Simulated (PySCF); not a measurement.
Here is a job for PySCF.
```python
from pyscf import gto, scf

mol = gto.Mole()
mol.atom = '''
    C    -1.22003785   -0.15018634    0.22165959
    C     0.18174770    0.29955908    0.36369331
    O     1.07789729   -0.19148884   -0.56006942
    H    -1.71996174   -0.14101452    1.18910887
    H    -2.49165910    1.26469550   -1.26686279
    H    -1.23390671   -1.15812005   -0.18589083
    H     0.41541138    1.23769409    0.84206121
    H     1.94306715    0.20417300   -0.42189986
'''
mol.basis = 'def2-svp'
mol.spin = 1
mol.verbose = 4
mol.build()

mf = scf.UHF(mol)
mf.kernel()
mo_i, mo_e, stable_i, stable_e = mf.stability(internal=True, external=True, return_status=True, nroots=6, tol=1e-6)
print('internally stable:', stable_i, ' externally stable:', stable_e)
if not stable_i:
    umf = mf.copy()
    umf.scf_summary = {}
    umf.kernel(umf.make_rdm1(mo_i, mf.mo_occ))
```

The molecule is the CH3CHOH radical with one methyl C–H bond stretched to 2.2 times its length. The properties asked for are those of the first SCF solution, before the stability analysis.

Task: What is the computed dipole moment (HF/def2-SVP (PySCF))?

Result: 3.11 D

Task: Estimate the HOMO energy that HF/def2-SVP returns for this input.

Result: -8.80 eV

Task: Give the Mulliken (on the basis functions themselves) charges in atom order at the level HF/def2-SVP.

Result: C1 -0.17, C2 0.16, O3 -0.35, H4 0.05, H5 -0.02, H6 0.06, H7 0.07, H8 0.21

Task: Give the number of basis functions at the level HF/def2-SVP.

Result: 67

The dipole moment, HOMO energy and charges belong to the first SCF solution, which is not the lowest: the stability analysis finds it internally unstable, and following the instability lowers the energy from -153.21888 to -153.22708 hartree, with <S²> rising from 0.77 to 1.29.

Task: Roughly what does it cost on one core?

Result: very roughly 13 core-seconds.
